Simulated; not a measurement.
Gas-phase electronic energies from the program, PBE0-D4/def2-TZVP geometries. CBS: MP2 limit from def2 TZ/QZ plus the TZ coupled-cluster correction, frozen cores. This one scheme is used for every species. DFT in def2-TZVPP. B3LYP here is the variant with VWN-RPA as its local correlation; programs differ in this. def2 core potentials past Kr. For Te outer-core shells are correlated without core-valence functions, which leaves a few kJ/mol of doubt a bond. One conformer a species, not always the lowest.

`[CH3][AlH][AlH][F]` + `[SiH3][TeH]` → `[CH3][AlH][Te][SiH3]` + `[F][AlH2]`  (cleavage of the Al–Al bond)

```tsv
level	ΔE (kJ/mol)	difference from CCSD(T)/CBS
PBE-D4	-120.2	14.7
r2SCAN-D4	-133.4	1.5
PBE0-D4	-126.0	8.9
B3LYP-D4	-129.2	5.7
B2PLYP	-130.2	4.7
PBE	-113.9	21.0
r2SCAN	-131.7	3.2
PBE0	-120.2	14.7
B3LYP	-119.1	15.8
MP2/def2-TZVPP	-149.4	-14.5
CCSD/def2-TZVPP	-127.6	7.3
CCSD(T)/def2-TZVPP	-130.2	4.7
SCS-MP2/def2-QZVPP	-142.6	-7.7
HF/CBS(def2)	-127.8	7.1
MP2/CBS(def2)	-154.1	-19.2
CCSD/CBS(def2)	-132.3	2.6
CCSD(T)/CBS	-134.9	0
```

Largest T1 diagnostic among the species: 0.012.

The D4 term adds −10.1 kJ/mol with B3LYP and −5.7 kJ/mol with PBE0; it sums over pairs of atoms, weighted by their polarisabilities, and B3LYP, whose exchange is more repulsive, gets the larger term. From PBE to PBE0 (25 % exact exchange), in def2-TZVPP and without D4, ΔE moves by −6.4 kJ/mol.

CCSD(T)/CBS has its own doubt, a few kJ/mol and more with outer-core shells, so smaller differences from it don't rank the levels.

Wall-clock times of runs on species here (4 to 11 atoms): PBE-D4/def2-TZVPP single point (4 runs), 0.4 to 3.3 s each; B3LYP-D4/def2-TZVPP single point (4 runs), 0.45 to 8 s each; PBE0-D4/def2-TZVP relaxation (4 runs), 1.4 s to 5.3 min each; PBE0-D4/def2-TZVP vibrational analysis (3 runs), 3 s to 2.3 min each. They ran on 2 to 4 threads of Arm Neoverse V1 or Arm Neoverse V2 (where recorded). Some hosts were shared, so the times are rough. The program was a development build.
